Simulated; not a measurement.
Trial structure: BiH3, start shape: trigonal planar.

```xyz
4

Bi     0.0000     0.0000     0.0000
H      1.7285     0.0000     0.0000
H     -0.8643     1.4970     0.0000
H     -0.8643    -1.4970     0.0000
```
Charge 0, spin multiplicity 1.

### Question
What does the optimisation end at, by frozen-core CCSD(T)/def2-TZVP with def2 ECPs, restricted?

### Answer
After 4 energy evaluations the energy has fallen by 0.38 kcal/mol and the intended bonds are there, in a shape that is trigonal planar. The end point (D3h): first-order saddle, 1566i cm⁻¹. The lowest imaginary mode moves mainly H2, H3, H4. The symmetry of the start probably held the run here.
Followed downhill from there, the structure relaxes by a further 60.4 kcal/mol and now the bonds are those of the previous point, in a shape that is pyramidal, angles summing to 271° (now against before: Bi–H 1.79 against 1.70 Å; sorted bond angles differing by up to 30°). The end point (C3v): minimum.

Final geometry:
```xyz
4

Bi     0.0000     0.0000     0.6210
H      1.4604     0.0000    -0.4060
H     -0.7302     1.2648    -0.4060
H     -0.7302    -1.2648    -0.4060
```

Frozen orbitals beyond the core potentials: 4. Spin–orbit coupling is left out, which matters for heavy atoms. Bonds are judged by distance (1.2 times the sum of covalent radii, 1.32 for bridging hydrogen, 1.5 where pieces are held stiffly; atoms across a flat four-ring of two O, N, S or halogen bridges, and doubly bridged s-block atoms, are not joined).
